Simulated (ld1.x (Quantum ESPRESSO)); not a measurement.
Ra: ultrasoft pseudisation with PBEsol, scalar-relativistic reference atom.

* Element: Ra
* Generator: ld1.x (Quantum ESPRESSO) 7.5
* Type: ultrasoft
* Functional: PBEsol
* Relativity: scalar-relativistic
* Frozen core: [Xe] 4f14 5d10
* Valence charge: 10
* Reference configuration: 6s2 6p6 6d0 7s2 7p0
* Partial waves: 6s (bound): rcut 2.40, rcutus 3.20 bohr; 7s (bound): rcut 2.40, rcutus 3.20 bohr; 6p (bound): rcut 2.70, rcutus 3.15 bohr; 7p (bound, empty): rcut 2.70, rcutus 3.15 bohr; 6d (bound, empty): rcut 3.85, rcutus 4.25 bohr; 6d channel at 5.3 Ry: rcut 3.85, rcutus 4.25 bohr
* Local potential: all-electron potential smoothed inside 3.60 bohr (lloc = -1)
* Core correction: a·sin(br)/r model core inside 3.10 bohr
* Augmentation charge: PSQ, inside the norm-conserving radii

Task: Does the generator finish with these settings?

Result: No. ld1.x (Quantum ESPRESSO) 7.5 stopped with "chargeps: negative rho": the spherical valence density built from the smooth waves and the augmentation charge turned negative at some radius.

Timing: the run behind this lasted 0.22 s of wall time on one thread (processor not recorded).
